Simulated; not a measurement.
The numbers below are computed, except where a source is named.
Kinetic energies: the exact non-interacting value of the Kohn-Sham orbitals and orbital-free approximations, in hartree. Species: Sb28+ [Ar] 3d5; Ba [Xe] 6s2; Cu [Ar] 3d10 4s1; Pd [Kr] 4d10. Level of theory: non-relativistic Kohn-Sham, r2SCAN, spin-polarised, spherical densities, point nucleus; meta-GGA in the generalised Kohn-Sham scheme (a radial shooting solver on a logarithmic mesh with Libxc functionals). Every spin shell is full or empty, so the densities are truly spherical. Functionals are evaluated on that one density, not self-consistently.

functional        Sb28+       Ba       Cu       Pd
exact           5824.73  7883.62  1639.32  4938.13
Thomas-Fermi     5486.3   7478.0   1533.9   4670.7
von Weizsacker   2649.6   3159.0   819.10   2110.0
TF + vW          8135.9    10637   2353.0   6780.8
TF + vW/5        6016.3   8109.8   1697.7   5092.8
LC94             5823.0   7887.2   1637.4   4942.2
revAPBEK         5838.8   7904.1   1642.9   4954.4
Perdew 92        5781.3   7829.7   1625.1   4905.6
Pearson          5756.9   7812.1   1617.6   4892.2
LKT              7074.4   9331.3   2027.6   5917.6
PG1              6816.2   9018.4   1947.0   5708.9
Ernzerhof        5804.4   7849.4   1631.4   4919.6

Time and hardware: 4 timed runs behind this needed 0.12 to 0.25 s of wall time each, on one thread (processor not recorded).
